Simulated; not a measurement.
`OCSP` + `[SiH3]O[SiH3]` → `[SiH3]OP` + `OCS[SiH3]`  (redistribution)

Calculated with an electronic-structure code (gas phase, PBE0-D4/def2-TZVP geometries, no zero-point term in ΔE). CCSD(T)/CBS is the MP2 limit (def2-TZVPP, def2-QZVPP) plus CCSD(T) − MP2 in def2-TZVPP, frozen cores. Functionals use def2-TZVPP. HSE06 is defined as in plane-wave codes. One conformer a species, not always the lowest.

(1) Is it downhill or uphill in electronic energy at CCSD(T)/CBS, and by how much? (Estimate.)

(2) What do these levels give: LDA (SPW92), BHLYP-D4, ωB97M-V, B2PLYP, PBE, PBE0, HSE06, CAM-B3LYP, LC-ωPBE, HF/def2-SVP, HF/def2-QZVPP, HF/CBS(def2)? (An estimate is asked.)

Largest T1 diagnostic among the species: 0.013.

Answers

(1) The program gave: Uphill: ΔE = +0.77 eV.

(2) Computed: LDA (SPW92) 0.73, BHLYP-D4 0.79, ωB97M-V 0.73, B2PLYP 0.78, PBE 0.71, PBE0 0.74, HSE06 0.74, CAM-B3LYP 0.76, LC-ωPBE 0.72, HF/def2-SVP 0.74, HF/def2-QZVPP 0.79, HF/CBS(def2) 0.79 eV.

Leaving LDA and LC-ωPBE aside and taking each functional with its dispersion term where it has one, the values, not all of them listed here, spread over 0.07 eV, from revPBE-D4 to BHLYP-D4. At CCSD(T), def2-SVP lies −0.07 eV from the extrapolated value and def2-TZVPP −0.01 eV. From BLYP to BHLYP (50 % exact exchange), in def2-TZVPP and without D4, ΔE moves by +0.04 eV.

Wall-clock times of runs on species here (8 to 10 atoms): revPBE-D4/def2-TZVPP single point (4 runs), 0.9 to 4.3 s each; PBE0-D4/def2-TZVP vibrational analysis (4 runs), 40 s to 4.5 min each. They ran on 2 to 4 threads of various AMD EPYC, Arm Neoverse and Intel Xeon processors. The hosts were shared, so the times are rough. The program was a development build.
